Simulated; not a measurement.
All-electron atom: Md II in [Rn] 5f13 7s1.

Calculated with a radial shooting solver on a logarithmic mesh with Libxc functionals: scalar-relativistic Kohn-Sham, r2SCAN, spin-polarised, spherical densities, finite nucleus; open shells are filled with parallel spins first (spin-orbit coupling, left out, can overturn this in heavy ions); meta-GGA in the generalised Kohn-Sham scheme; Fermi nuclear charge, rms radius 5.89 fm (estimated from 0.836 A^(1/3) + 0.57 fm).

Energy parts (hartree):
total: -35612.4761
kinetic: 43759.6225
electron-nucleus: -91872.3551
Hartree: 13061.1363
exchange-correlation: -560.8799

Orbitals (lengths in bohr, moments of r in powers of bohr; r(90%) holds 90 % of the orbital's charge):
orbital  occ.  eigenvalue (hartree)   <1/r>  r(90%)      <r^2>
1s up       1             -5379.031   146.7  0.0221  0.0001988
1s down     1             -5379.031   146.7  0.0221  0.0001988
2s up       1             -1045.350   34.68  0.0777   0.002930
2s down     1             -1045.349   34.68  0.0777   0.002930
2p up       3             -836.1892   27.27  0.0779   0.002775
2p down     3             -836.1890   27.27  0.0779   0.002775
3s up       1             -272.3047   12.65   0.188    0.01881
3s down     1             -272.2968   12.66   0.188    0.01880
3p up       3             -215.2986   10.61   0.202    0.02104
3p down     3             -215.2901   10.61   0.202    0.02104
3d up       5             -172.7095   9.710   0.190    0.01771
3d down     5             -172.7029   9.710   0.190    0.01771
4s up       1             -73.43620   5.542   0.392    0.08509
4s down     1             -73.43231   5.541   0.392    0.08510
4p up       3             -54.84305   4.747   0.432     0.1021
4p down     3             -54.84062   4.747   0.432     0.1021
4d up       5             -38.52988   4.276   0.457     0.1104
4d down     5             -38.52673   4.276   0.457     0.1104
4f up       7             -22.16566   3.932   0.459     0.1041
4f down     7             -22.15899   3.932   0.459     0.1041
5s up       1             -17.12824   2.555   0.786     0.3481
5s down     1             -17.10780   2.557   0.785     0.3478
5p up       3             -11.19201   2.167   0.899     0.4500
5p down     3             -11.16410   2.169   0.898     0.4496
5d up       5              -5.57347   1.825    1.06     0.6055
5d down     5              -5.54066   1.826    1.06     0.6052
5f up       7              -0.46982   1.251    1.74      1.449
5f down     6              -0.43875   1.248    1.75      1.457
6s up       1              -2.58408   1.080    1.76      1.701
6s down     1              -2.56047   1.077    1.76      1.709
6p up       3              -1.22220  0.8182    2.30      2.828
6p down     3              -1.20522  0.8186    2.29      2.802
7s up       1              -0.37220  0.3573    5.02      13.47

The highest occupied level is 7s up at -10.128 eV. The density falls to 0.001 e/bohr^3 at r = 4.34 bohr. For comparison, the ionisation energy in NIST's Atomic Spectra Database is 12.4 eV (semi-empirical). In exact Kohn-Sham theory the highest level is minus the ionisation energy, but local and semilocal functionals leave it too shallow, through self-interaction and a potential that decays too fast; potentials with the right tail come closer. The electron density at the nucleus is 1.495e+07 e/bohr^3 (large components only).

Cost: the calculation behind this took 0.36 s of wall time on one thread (processor not recorded).
